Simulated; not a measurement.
Reactions of C₂H₆BN (`C=NBC`).

Computed with an electronic-structure code on PBE0-D4/def2-TZVP structures; ΔE is electronic, products minus reactants. CCSD(T)/CBS is the MP2 limit (def2-TZVPP, def2-QZVPP) plus CCSD(T) − MP2 in def2-TZVPP, frozen cores. This one scheme is used for every species. Functionals use def2-TZVPP. B3LYP here is the variant with VWN-RPA as its local correlation; programs differ in this. Elements past krypton have def2 core potentials. For As, I, Se outer-core shells are correlated without core-valence functions, which leaves a few kJ/mol of doubt a bond. Scalar relativity is left out up to krypton. One conformer a species, not always the lowest.

```
                                                    reaction  B3LYP-D4 (kJ/mol)  B2PLYP (kJ/mol)  ωB97M-V (kJ/mol)
`C=NBC` + `[NH2][AlH][SeH]` → `C=N[BH][AlH][NH2]` + `C[SeH]`                178              184               188
    `C=NBC` + `CO[AsH][SiH3]` → `C=NB(C)[SiH3]` + `CO[AsH2]`                 23               24                24
                 `C=NBC` + `O[SiH2]F` → `CBO[SiH2]F` + `C=N`                -19              -24               -26
                       `C=NBC` + `C=CI` → `C=C(I)BC` + `C=N`                 86               84                78
```

(1) Give the CCSD(T)/CBS values in the same order. (Estimate.)

Largest T1 diagnostic: 0.017, for `C=N[BH][AlH][NH2]`.

## Answers

(1) The program gave: 186, 24, -29, 72 kJ/mol.

Wall times of runs on species here (5 to 13 atoms): PBE0-D4/def2-TZVPP single point (12 runs), 0.8 to 8 s each; PBE0-D4/def2-TZVP vibrational analysis (9 runs), 11 s to 13 min each. They ran on 2 to 4 threads of various Arm Neoverse and Intel Xeon processors (where recorded). Some hosts were shared, so the times are rough. The program was a development build.
